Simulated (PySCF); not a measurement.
C4H10O, SMILES CC(C)(C)O.

Coordinates come from a PBE0-D3(BJ)/def2-SVP optimisation. Other conformers were not sampled.

Two levels are set side by side: TDDFT-PBE/def2-SVPD (PySCF) and TDDFT-CAM-B3LYP/def2-SVPD (PySCF). Vertical, same geometry. The lowest singlet is HOMO→LUMO 100 % with PBE and HOMO→LUMO 79 %, HOMO→LUMO+1 16 % with the other functional; states are paired by order. Differences are taken from unrounded values.

```csv
quantity,TDDFT-CAM-B3LYP
lowest singlet excitation (eV),7.08
lowest triplet excitation (TDA) (eV),6.81
```

Q: What does TDDFT-PBE give, and how far is it from TDDFT-CAM-B3LYP? (The exact figures need the calculation; the answer reports its results.)

A: 
| quantity | TDDFT-PBE | TDDFT-PBE minus TDDFT-CAM-B3LYP |
|---|---|---|
| lowest singlet excitation (eV) | 5.98 | -1.11 |
| lowest triplet excitation (TDA) (eV) | 5.83 | -0.99 |

A lower first singlet is the usual sign of a functional without exact exchange. Differences between two approximate levels are no errors against the true value.

Rough cost on one machine, each run with all the roots and properties that it gave: TDDFT-CAM-B3LYP against TDDFT-PBE about 10 times.
